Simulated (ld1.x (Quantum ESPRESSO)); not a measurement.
**Rn TM: all-electron and pseudo phase curves**

Rn, norm-conserving Troullier–Martins (Kleinman–Bylander form), made with ld1.x (Quantum ESPRESSO) 7.5 (revPBE, scalar-relativistic). Core [Xe] 4f14 5d10, reference 6s2 6p6. Waves: 6s (bound): rc 1.55 bohr; 6p (bound): rc 1.65 bohr; 6d channel at -0.05 Ry: rc 1.60 bohr. Local part: all-electron potential smoothed inside 1.20 bohr (lloc = -2). Core correction: a·sin(br)/r model core inside 0.80 bohr.

The phase is arctan(r·u′/u) with u = r·R(r), unwrapped; energies in Ry, scanned from -4 to 5 Ry. A pole is an energy at which the radial function vanishes at the test radius. The pseudo phase is shifted by a multiple of π to meet the all-electron one at the reference energy, and phase errors are pseudo minus all-electron; the curves can meet again beyond the range given. Levels narrower than the energy grid can be missing from the lists of poles.

Q: For each channel, where are the poles, and over which energies does the pseudopotential scatter like the atom?

A:

```json
{"channel": "s", "radius (bohr)": "1.80", "reference energy (Ry)": "-1.60", "poles, all-electron": "3.55", "poles, pseudo": "3.13", "unbroken range about the reference energy with phases within 0.05 rad": "the whole range", "phase error 1 Ry above the reference energy (rad)": "-0.002"}
{"channel": "p", "radius (bohr)": "1.80", "reference energy (Ry)": "-0.56", "poles, all-electron": "none", "poles, pseudo": "-1.54", "unbroken range about the reference energy with phases within 0.05 rad": "-1.2 to 0.3", "phase error 1 Ry above the reference energy (rad)": "+0.066"}
{"channel": "d", "radius (bohr)": "1.80", "reference energy (Ry)": "-0.05", "poles, all-electron": "-2.70", "poles, pseudo": "0.38", "unbroken range about the reference energy with phases within 0.05 rad": "-1.6 to 0.3", "phase error 1 Ry above the reference energy (rad)": "-3.076"}
```

Note: ghost states, extra bound levels that the all-electron valence spectrum of the same l lacks: s at -110.7 eV, d at -86.1 eV, p at -21.5 eV. A true bound ghost makes a file unfit for plane-wave use.

Phases in the d channel:

```csv
E (Ry),all-electron,pseudo
-4.00,0.334,-1.687
-3.52,-1.083,-1.705
-3.04,-1.471,-1.720
-2.56,-1.599,-1.735
-2.08,-1.667,-1.749
-1.60,-1.713,-1.763
-1.12,-1.749,-1.778
-0.64,-1.782,-1.794
-0.16,-1.815,-1.815
0.32,-1.849,-1.990
0.80,-1.889,-4.969
1.28,-1.935,-4.997
1.76,-1.994,-5.025
2.24,-2.072,-5.056
2.72,-2.182,-5.092
3.20,-2.346,-5.138
3.68,-2.601,-5.195
4.16,-2.985,-5.271
4.64,-3.445,-5.375
```

Run time: the run behind this took 1.2 s (wall time) on one thread (processor not recorded).
